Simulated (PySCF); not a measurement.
Job file and geometry (Å, from GFN2-xTB) of an NMR shielding run on SMILES [CH3][GaH][N]1CC=CC1, C₅H₁₀GaN, GIAO PBE0/pcSseg-1 NMR shielding, non-relativistic, gas phase in PySCF; density fitting, a coarse starting grid and PySCF grid level 2 are the driver's defaults:

```
$ OMP_NUM_THREADS=1 python probes_run.py task.json out

{"job": {"kind": "nmr", "xc": "PBE0", "basis": "pcSseg-1"}, "charge": 0, "multiplicity": 1}
C      3.081531    -0.186769    -0.390548
Ga     1.324687    -1.099536     0.033050
N     -0.294759    -0.289775    -0.282128
C     -1.565367    -0.919197     0.080233
C     -2.321999     0.182429     0.765817
C     -1.749475     1.346757     0.513022
C     -0.549065     1.146888    -0.369556
H      3.562553     0.207842     0.508112
H      2.897399     0.646971    -1.074097
H      3.782757    -0.876865    -0.866097
H      1.094887    -2.596054     0.458151
H     -2.121572    -1.243385    -0.817537
H     -1.398961    -1.804760     0.708552
H     -3.211576    -0.002126     1.340946
H     -2.065182     2.321690     0.838673
H     -0.799080     1.449981    -1.402141
H      0.326224     1.727941    -0.054360
```

Task: What does the program print?

Result: 
```
coarse grid: 63160 points
cycle   1  E = -2175.2239465035  dE =  1.997e-01  |g| = 1.043e+00  |ddm| = 3.811e+00
cycle   2  E = -2175.0764725995  dE =  1.475e-01  |g| = 1.368e+00  |ddm| = 1.381e+00
cycle   3  E = -2175.3299345308  dE = -2.535e-01  |g| = 2.464e-01  |ddm| = 1.001e+00
cycle   4  E = -2175.3422503044  dE = -1.232e-02  |g| = 7.768e-02  |ddm| = 2.323e-01
cycle   5  E = -2175.3433692548  dE = -1.119e-03  |g| = 1.169e-02  |ddm| = 7.024e-02
cycle   6  E = -2175.3433997758  dE = -3.052e-05  |g| = 2.745e-03  |ddm| = 1.409e-02
cycle   7  E = -2175.3434014535  dE = -1.678e-06  |g| = 6.845e-04  |ddm| = 2.803e-03
final grid: 134048 points
cycle   8  E = -2175.3434468294  dE = -4.082e-08  |g| = 7.209e-04  |ddm| = 1.989e-03
cycle   9  E = -2175.3434467652  dE =  6.418e-08  |g| = 8.861e-04  |ddm| = 1.434e-03
cycle  10  E = -2175.3434469537  dE = -1.885e-07  |g| = 1.405e-04  |ddm| = 8.181e-04
cycle  11  E = -2175.3434469581  dE = -4.464e-09  |g| = 1.899e-05  |ddm| = 1.141e-04
cycle  12  E = -2175.3434469582  dE = -6.912e-11  |g| = 4.261e-06  |ddm| = 1.858e-05
converged SCF energy = -2175.3434469582

GIAO shielding tensors (ppm)
atom      isotropic    diamagn.    paramagn.     s11        s22        s33       span
  0 C      191.281     253.844     -62.563    179.413    194.784    199.646     20.233
  1 Ga    1271.011    2640.938   -1369.927   1156.054   1251.810   1405.171    249.117
  2 N      140.065     329.613    -189.548     19.312    168.024    232.859    213.547
  3 C      122.035     243.001    -120.966     91.890    119.219    154.996     63.107
  4 C       46.978     256.845    -209.867    -60.363     56.067    145.231    205.594
  5 C       47.466     256.831    -209.365    -58.964     57.756    143.607    202.571
  6 C      124.457     243.552    -119.095     96.200    122.322    154.849     58.649
  7 H       31.435      30.091       1.344     26.752     28.205     39.348     12.595
  8 H       31.114      32.171      -1.057     25.577     29.662     38.103     12.526
  9 H       31.356      28.493       2.863     26.511     27.960     39.599     13.089
 10 H       26.045      29.375      -3.330     20.187     21.544     36.403     16.216
 11 H       27.220      28.398      -1.178     22.286     25.768     33.607     11.321
 12 H       27.032      30.158      -3.126     22.146     27.106     31.844      9.698
 13 H       25.403      30.361      -4.958     24.191     25.109     26.909      2.719
 14 H       25.447      30.678      -5.231     24.200     25.240     26.901      2.702
 15 H       27.294      29.285      -1.991     22.466     25.772     33.644     11.178
 16 H       27.182      31.627      -4.445     21.725     27.905     31.916     10.191
```

Relativistic effects, spin–orbit coupling among them, are left out; they matter for Ga and for the light atoms bonded to it.

Size and cost of the density-fitted run: 193 basis functions, 76 s wall time on 1 thread of an Arm Neoverse N1, shared host; peak memory 0.98 GiB.
